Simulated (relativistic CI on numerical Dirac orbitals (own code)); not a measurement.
## Sensitivity of the levels of Db⁷³⁺ to α and to the nuclear radius

Computed by Dirac-Coulomb-Breit CI, KLI orbitals optimised for each configuration, derivatives by finite differences, unscaled Slater integrals, QED left out (own radial code, finite nucleus).

CI space (outside the closed core [Ar] 3d10): 4s2.4p2, 4s2.4p.4d, 4s.4p3, 4s2.4d2, 4s2.4p.4f, 4p4, 4s.4p2.4d, 4s2.4f2. Levels of other configurations are missing.

With x = (α/α₀)² − 1 an excitation energy changes as ω = ω₀ + qx; K = 2q/ω₀ is the relative enhancement. Terms are leading LS components, so labels can repeat. The field-shift factor is F = δν/δ⟨r²⟩ for the transition from the lowest level.

Lowest level 4s2.4p2 3P_0.

```tsv
Level	ω₀ (cm⁻¹)	q (cm⁻¹)	F (GHz/fm²)
4s2.4p2 3P_1	5209751	8.395e+06	-10000
4s2.4p2 1D_2	5263547	8.382e+06	-10000
4s.4p3 3P°_2	6785029	8.868e+06	-55500
4s.4p3 1P°_1	6979998	8.829e+06	-52700
4s2.4p.4d 3F°_2	7389925	8.566e+06	-9830
4s2.4p.4d 3D°_1	7670378	8.594e+06	-12800
4s2.4p.4d 3P°_2	8527651	9.639e+06	-9980
4s2.4p.4d 3F°_3	8544006	9.648e+06	-9570
4s.4p2.4d 3D_1	8964337	9.062e+06	-55700
4s.4p2.4d 3D_2	9022134	9.071e+06	-55700
4s.4p2.4d 3D_3	10062234	1.013e+07	-54900
4s.4p2.4d 3D_2	10178478	1.014e+07	-55500
4s2.4p2 3P_2	10515698	1.67e+07	-20200
```

At this charge energies of transitions that change n are usually good to better than 1 %, and those within a shell (Δn = 0) to a few per cent.

Q: Which transition from the lowest level has the largest |K|?

A: 4s2.4p2 3P_1 at 5209751 cm⁻¹, K = 3.22.
